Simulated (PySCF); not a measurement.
## Radial density of U²⁺ (uranium, charge +2)

UHF, [Rn] 5f4, one real determinant. Computed with PySCF 2.14 in cc-pVDZ-X2C (9s8p6d4f1g, 100 functions), with scalar relativity by spin-free X2C-1e.

```csv
r (bohr),4πr²ρ (e/bohr),4πr²(ρα − ρβ)
0.0110,131.1,0.0008
0.0185,116.7,0.0018
0.0311,162.0,0.0017
0.0523,168.5,-0.0050
0.0879,150.0,0.0344
0.148,151.3,0.3342
0.249,115.8,0.6447
0.418,75.82,0.0187
0.704,37.64,1.4899
1.18,15.34,3.1024
1.99,5.873,1.1813
3.35,0.4594,0.1191
5.63,0.006277,0.0044
9.48,2.148e-05,0.0000
```

Densities and radii are taken from the X2C orbitals without a picture-change correction, which distorts them close to the nucleus.

⟨L²⟩ = 34.03 against 42 for a pure I term, so this real determinant mixes terms. Spin-orbit coupling, absent here, splits the open shell strongly.

Task: Where is the radial spin density 4πr²(ρα − ρβ) most negative, and why is it negative at all?

Result: Around r = 0.0523 bohr, down to -0.0050 e/bohr: exchange with the open shell polarises the paired shells in an unrestricted calculation.
